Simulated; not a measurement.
Consider the hydrogenolysis of a C–Ga bond: `C=CN[CH2][GaH2]` + H₂ → `C=CNC` + `[GaH3]`.

Isolated molecules relaxed with PBE0-D4/def2-TZVP; ΔE leaves out vibrations. CBS: MP2 limit from def2 TZ/QZ plus the TZ coupled-cluster correction, frozen cores. This one scheme is used for every species. Functionals use def2-TZVPP. For Ga outer-core shells are correlated without core-valence functions, which leaves a few kJ/mol of doubt a bond. Scalar relativity is left out up to krypton. One conformer a species, not always the lowest.

CCSD(T)/CBS gives +11.1 kJ/mol.

Problem. Another level gave -6.0 kJ/mol. Which?
A. B2PLYP/def2-TZVPP
B. SCS-MP2/def2-TZVPP
C. ωB97X-V/def2-TZVPP
D. PBE0-D4/def2-TZVPP

Solution. A. B2PLYP -6.0, SCS-MP2/def2-TZVPP 3.1, PBE0-D4 8.1, ωB97X-V -1.5 kJ/mol.

Largest T1 diagnostic among the species: 0.015.

From PBE to PBE0 (25 % exact exchange), in def2-TZVPP and without D4, ΔE moves by −5.7 kJ/mol. The D4 term adds +18.3 kJ/mol with B3LYP and +9.6 kJ/mol with PBE0; it sums over pairs of atoms, weighted by their polarisabilities, and B3LYP, whose exchange is more repulsive, gets the larger term. In def2-TZVPP, CCSD(T) changes the Hartree–Fock value by +67.7 kJ/mol (the triples alone add +12.6 kJ/mol) and MP2 changes it by +80.1 kJ/mol.

B3LYP here is the variant with VWN-RPA as its local correlation; programs differ in this.

CCSD(T)/CBS has its own doubt, a few kJ/mol and more with outer-core shells, so smaller differences from it don't rank the levels.

Wall times of runs on species here (2 to 13 atoms): PBE0-D4/def2-TZVPP single point (4 runs), 0.05 to 3 s each on 2 threads, plus one NVIDIA H100 GPU for one of the runs; PBE0-D4/def2-TZVP vibrational analysis (3 runs), 0.15 s to 2.2 min each on 2 threads. The processor was AMD EPYC 7R13 (where recorded). Some hosts and some GPUs were shared, and the program was a development build.
